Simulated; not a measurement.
All-electron atom: Fe17+ in [He] 2s2 2p5. Method: scalar-relativistic Kohn-Sham, r2SCAN, spin-polarised, spherical densities, finite nucleus; open shells are filled with parallel spins first; meta-GGA in the generalised Kohn-Sham scheme; Fermi nuclear charge, rms radius 3.7377 fm; computed with a radial shooting solver on a logarithmic mesh with Libxc functionals.

Normalised radial functions P(r) = r R(r), r in bohr:

```
   r/bohr * 1s down, o 2s up, + 2p down (the largest magnitude, 3.71, reaches the edge; | marks zero, & curves that meet)
 0.002346                             +o  *
 0.002865                             + o  *
 0.003472                             + o   *
 0.004207                             + o    *
 0.005097                             +  o     *
 0.006225                             +  o      *
 0.007543                             +   o       *
  0.00914                             +   o         *
  0.01116                             +    o          *
  0.01353                             |+    o           *
  0.01639                             |+    o              *
  0.01986                             |+     o               *
  0.02426                             | +    o                 *
  0.02939                             | +     o                 *
  0.03561                             |  +   o                   *
  0.04349                             |   +  o                   *
   0.0527                             |    o+                   *
  0.06386                             |  o   +               *
  0.07737                             o        +          *
   0.0945                          o  |          +    *
   0.1145                      o      |          * +
   0.1387                  o          |       *     +
   0.1695               o             |   *          +
   0.2053              o              | *            +
   0.2488              o              |*           +
   0.3015                o            *          +
   0.3682                   o         *       +
   0.4461                       o     *    +
   0.5406                          o  *  +
   0.6603                            o*+
      0.8                             &
```

1s down: eigenvalue -7699.6 eV, 0 radial nodes, <r> = 0.0583 bohr, 90 % of the charge inside 0.104 bohr. 2s up: eigenvalue -1439.7 eV, 1 radial node at r = 0.0785 bohr, <r> = 0.258 bohr, 90 % of the charge inside 0.397 bohr. 2p down: eigenvalue -1316.6 eV, 0 radial nodes, <r> = 0.227 bohr, 90 % of the charge inside 0.368 bohr.

Time and hardware: the calculation behind this took 0.11 s of wall time on one thread of Arm Neoverse N1. The host was shared, so the time is rough.
